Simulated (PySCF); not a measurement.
C₃H₄N₂O₂.
SMILES with atom numbers: `[CH3:1][O:2][c:3]1[n:4][n:5][cH:6][o:7]1` (hydrogens: H8, H9, H10 on C1; H11 on C6)

Classical normal-mode samples about a GFN2-xTB optimised structure (straight steps along the modes, very soft modes damped), each followed by TDDFT CAM-B3LYP/def2-SVPD, vertical, gas phase, core orbitals frozen in the response in PySCF 2.14.0, density-fitted response routines.

Bond lengths (Å) and angles (°) of the samples:

| sample | T (K) | GFN2-xTB energy above its optimum (eV) | C1–O2 | O2–C3 | C3–N4 | N4–N5 | N5–C6 | C6–O7 | C3–O7 | C1–H8 | C1–H9 | C1–H10 | C6–H11 | C1–O2–C3 | O2–C3–N4 | O2–C3–O7 | N4–C3–O7 |
| --- | --- | --- | --- | --- | --- | --- | --- | --- | --- | --- | --- | --- | --- | --- | --- | --- | --- |
| 1 | 300 | 0.33 | 1.482 | 1.309 | 1.306 | 1.365 | 1.302 | 1.365 | 1.285 | 1.091 | 1.084 | 1.075 | 1.076 | 114.0 | 123.5 | 119.2 | 116.2 |
| 2 | 300 | 0.44 | 1.465 | 1.341 | 1.285 | 1.337 | 1.284 | 1.411 | 1.365 | 1.073 | 1.085 | 1.094 | 1.110 | 108.2 | 128.3 | 116.7 | 114.8 |
| 3 | 600 | 1.10 | 1.432 | 1.328 | 1.309 | 1.319 | 1.274 | 1.431 | 1.320 | 1.149 | 1.218 | 1.071 | 1.241 | 113.8 | 123.6 | 126.3 | 109.6 |

**Question.** How do the ground-state energy, the excitations and the dipole respond?

**Answer.** 
```tsv
sample	E0 above the lowest sample (eV)	S1 (eV)	f(S1)	strongest of the 5 singlets computed (eV)	its f	T1, Tamm–Dancoff (eV)	HOMO–LUMO gap (eV)	dipole (D)
1	0.00	6.11	0.007	6.37	0.184	4.39	9.62	2.17
2	0.15	5.84	0.002	6.25	0.186	4.26	9.49	1.78
3	0.84	5.53	0.003	6.09	0.199	4.21	9.28	2.04
```

S1, the lowest singlet of each sample whatever its character, runs from 5.53 to 6.11 eV. So few samples give neither a band width nor a mean shift. For 27 harmonic modes the classical mean potential energy is (3N − 6)kT/2 = 0.35 eV at 300 K; single samples scatter, and straight steps along bends and torsions also stretch bonds, which costs more than the harmonic energy.

Cost: 3 timed runs behind this (TDDFT CAM-B3LYP/def2-SVPD; inputs of 11 atoms) needed 21 to 26 s of wall time each, on one thread (processor not recorded).
